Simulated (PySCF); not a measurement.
A PySCF script (with the pyscf-properties extension) for the NMR shieldings of `N#CC[B@-]1(C)[N@H+](C)CC1`, C₆H₁₃BN₂, on a GFN2-xTB geometry:

```python
import basis_set_exchange as bse
import numpy as np
from pyscf import gto, dft
from pyscf.prop import nmr

atoms = """
C    -1.514882    0.988258   -1.031190
N    -0.995565   -0.178574   -0.331989
C    -1.243371   -0.268128    1.125358
C     0.107021   -0.892111    1.472915
B     0.622972   -0.465102   -0.018016
C     1.179249   -1.594005   -1.027755
C     1.482548    0.927930   -0.092536
C     0.966993    1.965640    0.739903
N     0.506744    2.783045    1.401370
H    -2.606861    1.013726   -1.007785
H    -1.183911    0.970406   -2.068792
H    -1.133858    1.890163   -0.555339
H    -1.346403   -1.018159   -0.785448
H    -2.142043   -0.839054    1.372530
H    -1.336126    0.738553    1.531017
H     0.028394   -1.960911    1.662664
H     0.575388   -0.432939    2.338853
H     2.209849   -1.854430   -0.798593
H     0.607974   -2.520242   -0.975651
H     1.164674   -1.264131   -2.066505
H     2.505028    0.720526    0.230088
H     1.535776    1.308923   -1.115947
"""
names = dict.fromkeys(["C", "N", "B", "H"], "pcSseg-1")
basis = {el: gto.basis.parse(bse.get_basis(n, elements=[el], fmt="nwchem")) for el, n in names.items()}
mol = gto.M(atom=atoms, basis=basis, charge=0, verbose=0)
mf = dft.RKS(mol, xc="PBE0")
mf.grids.level = 2
mf.grids.alignment = dft.numint.BLKSIZE   # the property module wants whole blocks of grid points
mf.conv_tol = 1e-9
mf.kernel()

calc = nmr.RKS(mf)   # GIAO
C = mf.mo_coeff
Co = C[:, mf.mo_occ > 0]
resp = mf.gen_response(singlet=True, hermi=2)
def vind(x):   # induced exchange potential for any number of trial vectors
    d = np.einsum("pi,xij,qj->xpq", C, 2 * x.reshape(-1, C.shape[1], Co.shape[1]), Co, optimize=True)
    return np.einsum("xpq,pi,qj->xij", resp(d - d.transpose(0, 2, 1)), C, Co, optimize=True).ravel()
mo1, _ = nmr.rhf.solve_mo1(calc, with_cphf=vind)
sigma = calc.kernel(mo1)
for i, s in enumerate(sigma):   # ppm
    w = np.linalg.eigvalsh((s + s.T) / 2)
    print("%2d %-2s iso %8.1f  s11 %8.1f  s22 %8.1f  s33 %8.1f" % (i, mol.atom_pure_symbol(i), w.mean(), *w))
```

Question: What are the results?

Answer: 
```
 0 C  iso    152.7  s11    132.1  s22    138.7  s33    187.2
 1 N  iso    205.1  s11    182.8  s22    203.2  s33    229.5
 2 C  iso    134.9  s11    104.6  s22    125.0  s33    175.0
 3 C  iso    174.3  s11    167.3  s22    172.4  s33    183.2
 4 B  iso    104.8  s11     89.8  s22    102.1  s33    122.5
 5 C  iso    175.8  s11    163.1  s22    174.0  s33    190.4
 6 C  iso    179.9  s11    169.7  s22    178.1  s33    191.9
 7 C  iso     54.8  s11    -67.6  s22    -56.5  s33    288.4
 8 N  iso    -20.4  s11   -189.2  s22   -169.2  s33    297.2
 9 H  iso     29.4  s11     24.8  s22     26.7  s33     36.7
10 H  iso     29.3  s11     25.0  s22     26.8  s33     36.2
11 H  iso     28.3  s11     22.6  s22     29.6  s33     32.6
12 H  iso     29.7  s11     23.8  s22     28.0  s33     37.2
13 H  iso     28.1  s11     23.5  s22     26.1  s33     34.6
14 H  iso     27.7  s11     25.7  s22     26.4  s33     31.1
15 H  iso     30.8  s11     27.6  s22     28.3  s33     36.6
16 H  iso     30.6  s11     25.9  s22     29.5  s33     36.3
17 H  iso     31.7  s11     27.2  s22     29.2  s33     38.5
18 H  iso     32.0  s11     28.0  s22     30.1  s33     37.7
19 H  iso     31.9  s11     28.1  s22     30.1  s33     37.5
20 H  iso     30.4  s11     25.0  s22     29.3  s33     36.8
21 H  iso     30.5  s11     26.5  s22     29.2  s33     35.7
```

These numbers come from an equivalent density-fitted implementation of the same equations, which agrees with the script to about 0.01 ppm for H and up to a few tenths of a ppm for heavy atoms, so last digits may differ.

Size and cost of the density-fitted run: 218 basis functions, 37 s wall time on 1 thread of an Intel Xeon 6975P-C, shared host; peak memory 1.1 GiB.
